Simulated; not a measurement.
Cost against result

Saddle point of C2H8BN, singlet (C₂H₈BN ([CH3][BH][NH][CH3]) → CH₅N ([CH3][NH2]) + CH₃B ([BH][CH2]) (still joined by a long B–N bond); bonds formed: N2–H5; bonds broken: C4–H5; bonds weakened to dative contacts: B1–N2), PBE0-D4/def2-TZVP structure:

B1  (0.106, -0.377, 1.100)
N2  (0.078, 0.824, 0.115)
C3  (-0.846, 0.885, -1.004)
C4  (0.728, -1.511, 0.431)
H5  (1.090, -0.038, 0.106)
H6  (-0.006, -0.159, 2.270)
H7  (0.235, 1.718, 0.555)
H8  (-0.825, -0.062, -1.541)
H9  (-0.562, 1.676, -1.701)
H10  (-1.876, 1.060, -0.672)
H11  (1.161, -2.335, 0.988)
H12  (0.716, -1.679, -0.646)
(Å)

Barriers are electronic and count from the start structure reached by relaxing down the imaginary mode.

Basis: as named in each row; cores frozen in the correlated methods. B3LYP uses VWN-RPA correlation. Extrapolation: Hartree–Fock as exp(−7.88 √X), correlation as X^−2.97.

Times are rough, for one single point on 4 threads of a shared host (Intel Xeon).

The estimate by CCSD(T) at an estimated basis limit (MP2 extrapolated from triple and quadruple zeta, plus CCSD(T) − MP2 in triple zeta) is 3.344 eV.

```
      method       basis  time (s)  barrier (eV)  method less estimate
          HF      STO-3G   under 1         5.599                 2.255
      PBE-D4      STO-3G   under 1         4.045                 0.702
       SPW92    def2-SVP   under 1         2.908                -0.436
    B3LYP-D4       6-31G         1         3.581                 0.238
      PBE-D4    def2-SVP         1         3.067                -0.277
     PBE0-D4    def2-SVP         2         3.270                -0.074
       SPW92  def2-TZVPP         2         2.884                -0.460
      PBE-D4  def2-TZVPP         3         3.046                -0.298
     BLYP-D4  def2-TZVPP         3         3.191                -0.153
    B3LYP-D4  def2-TZVPP         4         3.338                -0.006
     PBE0-D4  def2-TZVPP         4         3.237                -0.107
    BHLYP-D4  def2-TZVPP         4         3.574                 0.230
CAM-B3LYP-D4  def2-TZVPP         4         3.407                 0.063
   r2SCAN-D4  def2-TZVPP         4         3.203                -0.141
     wB97M-V    def2-SVP         5         3.343                -0.001
     CCSD(T)    def2-SVP         6         3.472                 0.128
  r2SCAN0-D4  def2-TZVPP         6         3.327                -0.016
  RPA on PBE  def2-TZVPP         7         3.327                -0.017
    PBE-QIDH  def2-TZVPP         8         3.355                 0.011
      B2PLYP  def2-TZVPP         8         3.365                 0.021
     wB97M-V  def2-TZVPP         9         3.327                -0.016
     wB97X-V  def2-TZVPP         9         3.398                 0.054
      B97M-V  def2-TZVPP        10         3.343                -0.001
         MP2  def2-QZVPP        33         3.281                -0.063
     CCSD(T)  def2-TZVPP        91         3.363                 0.019
```

All methods are single points on the PBE0-D4 structures.

The T1 diagnostic stays at or below 0.012.

Labels in which every atom is bracketed show which atoms are joined, not bond orders.
